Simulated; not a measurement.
Reactions of C₂H₂GeN₂ (`N#[C][GeH2][C]#N`).

Calculated with an electronic-structure code (gas phase, PBE0-D4/def2-TZVP geometries, no zero-point term in ΔE). CBS: MP2 limit from def2 TZ/QZ plus the TZ coupled-cluster correction, frozen cores. This one scheme is used for every species, atoms too. DFT in def2-TZVPP. Open shells (•) are unrestricted, without spin–orbit coupling. Spin–orbit coupling would lower the free atoms: a little for C; clearly for Ge. Bonds to Ga, Ge are less sure, by a few kJ/mol each and by 10 to 20 or more in all where they break to atoms, as the def2 sets lack core-valence functions. Scalar relativity is left out up to krypton. One conformer a species, not always the lowest.

| reaction | B2PLYP (eV) | r2SCAN-D4 (eV) | CCSD/CBS(def2) (eV) | CCSD(T)/CBS(def2) (eV) |
| --- | --- | --- | --- | --- |
| `N#[C][GeH2][C]#N` + H₂S → `N#[C][GeH2][SH]` + `C#N` | -0.33 | -0.39 | -0.34 | -0.35 |
| `N#[C][GeH2][C]#N` + CH₃OH → `C[O][GeH2][C]#N` + `C#N` | -0.13 | -0.14 | -0.13 | -0.13 |
| `N#[C][GeH2][C]#N` + `C=N` → `C=NC#N` + `N#[C][GeH3]` | 0.45 | 0.30 | 0.57 | 0.55 |
| `N#[C][GeH2][C]#N` + H₂ → `N#[C][GeH3]` + `C#N` | -0.15 | -0.12 | -0.18 | -0.13 |
| `N#[C][GeH2][C]#N` → 2 C• + Ge• + 2 H• + 2 N• | 30.30 | 30.15 | 29.50 | 30.36 |
| `N#[C][GeH2][C]#N` + `[CH3][GaH2]` → `[CH3][GaH][GeH2][C]#N` + `C#N` | -0.41 | -0.48 | -0.47 | -0.47 |
| `N#[C][GeH2][C]#N` + `[CH3][AlH2]` → `[CH3][AlH][C]#N` + `N#[C][GeH3]` | -0.77 | -0.80 | -0.79 | -0.78 |
| `N#[C][GeH2][C]#N` + `OC(F)[SiH3]` → `N#COC(F)[SiH3]` + `N#[C][GeH3]` | 1.01 | 0.90 | 1.11 | 1.10 |
| `N#[C][GeH2][C]#N` + `OCF` → `N#COCF` + `N#[C][GeH3]` | 1.04 | 0.92 | 1.13 | 1.12 |
| `N#[C][GeH2][C]#N` + CH₄ → `[CH3][GeH2][C]#N` + `C#N` | 0.23 | 0.20 | 0.17 | 0.17 |

Largest T1 diagnostic: 0.016, for `C=NC#N`.

Wall times of runs on species here (2 to 11 atoms): PBE0-D4/def2-TZVPP single point (20 runs), 0.05 to 4.7 s each on 2 to 4 threads, plus one NVIDIA H100 GPU for one of the runs; PBE0-D4/def2-TZVP vibrational analysis (17 runs), 0.15 s to 4.5 min each on 2 to 4 threads. They ran on various AMD EPYC, Arm Neoverse and Intel Xeon processors (where recorded). Some hosts and some GPUs were shared, and the program was a development build.
